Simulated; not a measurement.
Species: Cn. Configuration: [Rn] 5f14 6d10 7s2 (a chosen configuration; the ground configuration is not known).

Method: scalar-relativistic Kohn-Sham, PBEsol, spin-unpolarised, spherical densities, finite nucleus; Fermi nuclear charge, rms radius 6.07 fm (estimated from 0.836 A^(1/3) + 0.57 fm); computed with a radial shooting solver on a logarithmic mesh with Libxc functionals.

Energy parts (hartree):
part                        energy
total                  -46898.6863
kinetic                 62046.3832
electron-nucleus      -124991.8034
Hartree                 16719.2077
exchange-correlation     -672.4738

Orbitals (lengths in bohr, moments of r in powers of bohr; r(90%) holds 90 % of the orbital's charge):
| orbital | occ. | eigenvalue (hartree) | r(90%) | <1/r> |
|---|---|---|---|---|
| 1s | 2 | -7059.067 | 0.0187 | 187.0 |
| 2s | 2 | -1436.786 | 0.0653 | 44.16 |
| 2p | 6 | -1079.848 | 0.0685 | 31.37 |
| 3s | 2 | -384.8008 | 0.159 | 15.73 |
| 3p | 6 | -289.5810 | 0.176 | 12.28 |
| 3d | 10 | -231.6777 | 0.167 | 11.04 |
| 4s | 2 | -109.6430 | 0.328 | 6.874 |
| 4p | 6 | -78.83412 | 0.371 | 5.580 |
| 4d | 10 | -56.81106 | 0.392 | 4.989 |
| 4f | 14 | -36.35619 | 0.384 | 4.628 |
| 5s | 2 | -28.25273 | 0.637 | 3.257 |
| 5p | 6 | -17.99511 | 0.742 | 2.659 |
| 5d | 10 | -9.98457 | 0.852 | 2.269 |
| 5f | 14 | -2.66517 | 1.07 | 1.829 |
| 6s | 2 | -4.98859 | 1.30 | 1.477 |
| 6p | 6 | -2.24940 | 1.66 | 1.130 |
| 6d | 10 | -0.29858 | 2.69 | 0.7448 |
| 7s | 2 | -0.34244 | 3.61 | 0.5193 |

The highest occupied level is 6d at -8.125 eV. Summed over all electrons, <r^2> = 77.96 bohr^2, which gives a Langevin (diamagnetic) susceptibility term of -61.7 x 10^-6 cm^3/mol. The electron density at the nucleus is 4.048e+07 e/bohr^3 (large components only).

Cost: the calculation behind this took 0.19 s of wall time on one thread (processor not recorded).
